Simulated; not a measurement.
Results of a calculation; reference values are marked as such.
Md III, configuration [Hg] 5f13 6p5.75 6f0.25 (fractional occupations, a model configuration).

Code: a radial shooting solver on a logarithmic mesh with Libxc functionals. Model: scalar-relativistic Kohn-Sham, SCAN, spin-polarised, spherical densities, finite nucleus; open shells are filled with parallel spins first (spin-orbit coupling, left out, can overturn this in heavy ions); meta-GGA in the generalised Kohn-Sham scheme; Fermi nuclear charge, rms radius 5.89 fm (estimated from 0.836 A^(1/3) + 0.57 fm).

Energy parts (hartree):
| part | energy |
|---|---|
| total | -35612.6219 |
| kinetic | 43759.6475 |
| electron-nucleus | -91832.6343 |
| Hartree | 13022.2532 |
| exchange-correlation | -561.8884 |

Orbitals (lengths in bohr, moments of r in powers of bohr):
| orbital | occ. | eigenvalue (hartree) | <1/r> |
|---|---|---|---|
| 1s up | 1 | -5379.197 | 146.7 |
| 1s down | 1 | -5379.197 | 146.7 |
| 2s up | 1 | -1045.720 | 34.69 |
| 2s down | 1 | -1045.719 | 34.69 |
| 2p up | 3 | -836.4919 | 27.27 |
| 2p down | 3 | -836.4911 | 27.27 |
| 3s up | 1 | -272.7069 | 12.65 |
| 3s down | 1 | -272.7020 | 12.65 |
| 3p up | 3 | -215.6684 | 10.61 |
| 3p down | 3 | -215.6627 | 10.61 |
| 3d up | 5 | -173.0429 | 9.709 |
| 3d down | 5 | -173.0375 | 9.709 |
| 4s up | 1 | -73.83241 | 5.539 |
| 4s down | 1 | -73.82812 | 5.539 |
| 4p up | 3 | -55.23088 | 4.746 |
| 4p down | 3 | -55.22728 | 4.745 |
| 4d up | 5 | -38.90904 | 4.275 |
| 4d down | 5 | -38.90455 | 4.275 |
| 4f up | 7 | -22.55923 | 3.931 |
| 4f down | 7 | -22.55211 | 3.931 |
| 5s up | 1 | -17.50350 | 2.560 |
| 5s down | 1 | -17.48193 | 2.561 |
| 5p up | 3 | -11.54853 | 2.174 |
| 5p down | 3 | -11.52190 | 2.175 |
| 5d up | 5 | -5.92368 | 1.832 |
| 5d down | 5 | -5.89514 | 1.832 |
| 5f up | 7 | -0.84541 | 1.257 |
| 5f down | 6 | -0.81932 | 1.254 |
| 6s up | 1 | -2.89762 | 1.073 |
| 6s down | 1 | -2.88102 | 1.072 |
| 6p up | 3 | -1.57285 | 0.8161 |
| 6p down | 2.75 | -1.55666 | 0.8151 |
| 6f up | 0.25 | -0.18045 | 0.1617 |

The highest occupied level is 6f up at -4.910 eV. Summed over all electrons, <r^2> = 64.89 bohr^2, which gives a Langevin (diamagnetic) susceptibility term of -51.4 x 10^-6 cm^3/mol. The density falls to 0.001 e/bohr^3 at r = 3.44 bohr. Spin moment in Bohr magnetons: 1.5. The spin density at the nucleus is -16.66 e/bohr^3 (1s -0.43, 2s -1.17, 3s -5.13, 4s 7.51, 5s -23.21, 6s 5.78). The electron density at the nucleus is 1.495e+07 e/bohr^3 (large components only).

Timing: the run behind this needed 0.25 s (wall time) on one thread (processor not recorded).
